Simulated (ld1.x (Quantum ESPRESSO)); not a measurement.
Reading a pseudo-wave (nobelium (No))

Columns: radius, all-electron u(r) and pseudo u(r) of the 6d shell (level -23.53 eV) of nobelium in the configuration [Xe] 4f14 5d10 5f13 6s2 6p6 6d0 7s0 7p0; revPBE, scalar-relativistic, ultrasoft scheme, ld1.x (Quantum ESPRESSO) 7.5.

```json
{"r (bohr)": "0.150", "all-electron": "-0.0574", "pseudo": "-0.0011"}
{"r (bohr)": "0.300", "all-electron": "-0.1250", "pseudo": "-0.0088"}
{"r (bohr)": "0.450", "all-electron": "0.2262", "pseudo": "-0.0287"}
{"r (bohr)": "0.600", "all-electron": "0.3205", "pseudo": "-0.0646"}
{"r (bohr)": "0.750", "all-electron": "0.1777", "pseudo": "-0.1177"}
{"r (bohr)": "0.900", "all-electron": "-0.0481", "pseudo": "-0.1871"}
{"r (bohr)": "1.050", "all-electron": "-0.2663", "pseudo": "-0.2689"}
{"r (bohr)": "1.200", "all-electron": "-0.4433", "pseudo": "-0.3576"}
{"r (bohr)": "1.350", "all-electron": "-0.5733", "pseudo": "-0.4464"}
{"r (bohr)": "1.500", "all-electron": "-0.6602", "pseudo": "-0.5284"}
{"r (bohr)": "1.650", "all-electron": "-0.7116", "pseudo": "-0.5975"}
{"r (bohr)": "1.800", "all-electron": "-0.7346", "pseudo": "-0.6488"}
{"r (bohr)": "1.950", "all-electron": "-0.7361", "pseudo": "-0.6798"}
{"r (bohr)": "2.100", "all-electron": "-0.7217", "pseudo": "-0.6904"}
{"r (bohr)": "2.250", "all-electron": "-0.6961", "pseudo": "-0.6823"}
{"r (bohr)": "2.400", "all-electron": "-0.6630", "pseudo": "-0.6592"}
{"r (bohr)": "2.550", "all-electron": "-0.6254", "pseudo": "-0.6254"}
{"r (bohr)": "2.700", "all-electron": "-0.5851", "pseudo": "-0.5857"}
{"r (bohr)": "2.850", "all-electron": "-0.5436", "pseudo": "-0.5437"}
{"r (bohr)": "3.000", "all-electron": "-0.5018", "pseudo": "-0.5018"}
{"r (bohr)": "3.150", "all-electron": "-0.4604", "pseudo": "-0.4604"}
{"r (bohr)": "3.300", "all-electron": "-0.4200", "pseudo": "-0.4200"}
{"r (bohr)": "3.450", "all-electron": "-0.3811", "pseudo": "-0.3811"}
{"r (bohr)": "3.600", "all-electron": "-0.3440", "pseudo": "-0.3440"}
{"r (bohr)": "3.750", "all-electron": "-0.3091", "pseudo": "-0.3091"}
{"r (bohr)": "3.900", "all-electron": "-0.2765", "pseudo": "-0.2765"}
```

Q: How many radial nodes do the two functions have?

A: The all-electron 6d function has n − l − 1 = 3 (the table is too coarse to show those close to the nucleus); the pseudo-wave has 0, since the states of the same l below it are removed with the core.

Q: At about which radius was the pseudo-wave matched?

A: 3.00 bohr, where the columns begin to agree (steps of 0.15 bohr).

Q: Is the pseudo-wave norm-conserving?

A: No, it belongs to an ultrasoft set: the norm inside the radius is not constrained, and the difference is carried by the augmentation charge.

Run time: the run behind this took 3.9 s (wall time) on one thread (processor not recorded).
